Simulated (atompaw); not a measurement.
An all-electron radial function and its pseudo partner (nobelium (No))

Columns: radius, all-electron u(r) and pseudo u(r) of the 7p shell (level -17.22 eV) of nobelium in the configuration [Xe] 4f14 5d10 5f13 6s2 6p6 6d0 7s0 7p0; LDA (PW92), scalar-relativistic, PAW (atompaw) scheme, atompaw 4.2.0.5.

| r (bohr) | all-electron | pseudo |
| --- | --- | --- |
| 0.081 | 0.0934 | -0.0051 |
| 0.162 | -0.0452 | -0.0202 |
| 0.242 | -0.1405 | -0.0441 |
| 0.323 | -0.0157 | -0.0759 |
| 0.404 | 0.1369 | -0.1137 |
| 0.485 | 0.2051 | -0.1551 |
| 0.565 | 0.1807 | -0.1972 |
| 0.646 | 0.0954 | -0.2385 |
| 0.727 | -0.0146 | -0.2762 |
| 0.808 | -0.1228 | -0.3080 |
| 0.888 | -0.2130 | -0.3317 |
| 0.969 | -0.2804 | -0.3465 |
| 1.050 | -0.3225 | -0.3512 |
| 1.131 | -0.3407 | -0.3453 |
| 1.212 | -0.3380 | -0.3290 |
| 1.292 | -0.3181 | -0.3033 |
| 1.373 | -0.2841 | -0.2683 |
| 1.454 | -0.2393 | -0.2256 |
| 1.535 | -0.1866 | -0.1764 |
| 1.615 | -0.1292 | -0.1225 |
| 1.696 | -0.0678 | -0.0642 |
| 1.777 | -0.0048 | -0.0033 |
| 1.858 | 0.0583 | 0.0588 |
| 1.938 | 0.1195 | 0.1196 |
| 2.019 | 0.1796 | 0.1796 |
| 2.100 | 0.2369 | 0.2369 |

**Question.** How many radial nodes do the two functions have?

**Answer.** The all-electron 7p function has n − l − 1 = 5 (the table is too coarse to show those close to the nucleus); the pseudo-wave has 1, since 1 lower shell of the same l stays in the valence.

**Question.** Is the pseudo-wave norm-conserving?

**Answer.** No, it belongs to a PAW set: the norm inside the radius is not constrained, and the difference is carried by the augmentation charge.

Run time: the atompaw run behind this took 22 s of wall time on one thread (processor not recorded).
